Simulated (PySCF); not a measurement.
# Bh⁹⁵⁺: ionisation energy

Bh⁹⁵⁺ [Ne] 3s2 (1S) → Bh⁹⁶⁺ [Ne] 3s1 (2S), as a difference of total energies. All numbers are calculated (PySCF 2.14, scalar relativity by spin-free X2C-1e, in an even-tempered Gaussian basis (16 s from 41 bohr⁻², ratio 2.5; 13 p from 54 bohr⁻², ratio 2.5; 4 d from 190 bohr⁻², ratio 2.7; 4 f from 290 bohr⁻², ratio 2.7)). Correlated levels: outer shells: 1s2 frozen; virtual orbitals above 40 to 60 times the deepest correlated orbital energy dropped. The calculations carry no spin-orbit coupling.

```
                method  ionisation energy (eV)
                   UHF                 17784.9
    MP2 (outer shells)                 17787.7
SCS-MP2 (outer shells)                 17787.9
   CCSD (outer shells)                 17787.8
CCSD(T) (outer shells)                 17787.8
```

Task: How much does correlation contribute at CCSD(T) (outer shells)?

Result: 17787.8 − (17784.9) = 2.9 eV, measured against UHF.

Breit and QED terms and the two-electron picture change are absent.

For comparison: 17700 ± 400 eV (theoretical estimate listed by NIST; NIST Atomic Spectra Database, ionization energies).
